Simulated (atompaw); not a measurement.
**Building the PAW (atompaw) potential for N (LDA (PW92), scalar-relativistic).**

atompaw 4.2.0.5 input, output lines left out:

```
N 7
LDA-PW scalarrelativistic loggrid 1500 logderivrange -3 5 201
2 2 0 0 0 0
2 1 3
0 0 0
c
v
v
1
1.50 1.10 1.45 1.15
y
0.9
n
y
0.25
n
modrrkj vanderbiltortho sinc
2 -0.5 troulliermartins
1.00
1.50
1.50
1.50
```

All-electron outer shells of the reference configuration (LDA (PW92), scalar-relativistic, ld1.x):

```
shell  level (eV)  outermost node (bohr)  outermost maximum (bohr)
   1s     -381.51                      –                      0.15
   2s      -18.42                   0.32                      1.02
   2p       -7.24                      –                      0.97
```

Problem. Is a potential produced?

Solution. No. atompaw 4.2.0.5 stopped with "atompaw: The overlap operator has at least one negative eigenvalue!": the overlap operator built from these waves and projectors is not positive definite.

Cost: the atompaw run behind this lasted 0.85 s of wall time on one thread (processor not recorded).
